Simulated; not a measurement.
# Worked example: CHF2I + CF3 → CHFI + CF4

Species: CHF2I (difluoroiodomethane) `FC(F)I`, singlet; CF3 (trifluoromethyl radical) `F[C](F)F`, doublet; CHFI `F[CH]I`, doublet; CF4 (tetrafluoromethane) `FC(F)(F)F`, singlet. A radical takes F: the energy is the difference in strength between two C–F bonds in different surroundings.

Shapes, held fixed at every level: PBE0-D4/def2-TZVP. Programs: an electronic-structure code. The zero-point and thermal change to 298 K, harmonic and unscaled (PBE0-D4/def2-TZVP), is -2.9 kJ/mol.

At CCSD(T)/def2-TZVPP; 1 Eh = 2625.50 kJ/mol:

```
species  energy (Eh)
  CHF2I  -535.243658
    CF3  -337.187416
   CHFI  -435.434297
    CF4  -437.019276
```

Question: Work out ΔH(298 K) of the reaction at this level.

Answer: 
1. Products less reactants: (-435.434297) + (-437.019276) − [(-535.243658) + (-337.187416)] = -0.022499 Eh = -59.1 kJ/mol.
2. With the thermal change: -59.1 + (-2.9) = -62.0 kJ/mol.

Other levels give -75.6 (HF/def2-SVP) to -55.4 kJ/mol (r2SCAN-D4/def2-TZVPP). No measured value is set beside it here. Open shells run unrestricted. For atoms past krypton def2 sets carry core potentials with scalar relativity. Outer-core shells of I are correlated in most correlated rows, in sets that cover them unevenly.

Cost: 28 timed runs behind this (inputs of 4 to 5 atoms) took 0.7 to 48 s of wall time each (median 3.1 s), on 2 threads of AMD EPYC 7R13 (where recorded), plus one NVIDIA H100 GPU for one of the runs. Some hosts and some GPUs were shared, so the times are rough. The program was a development build.
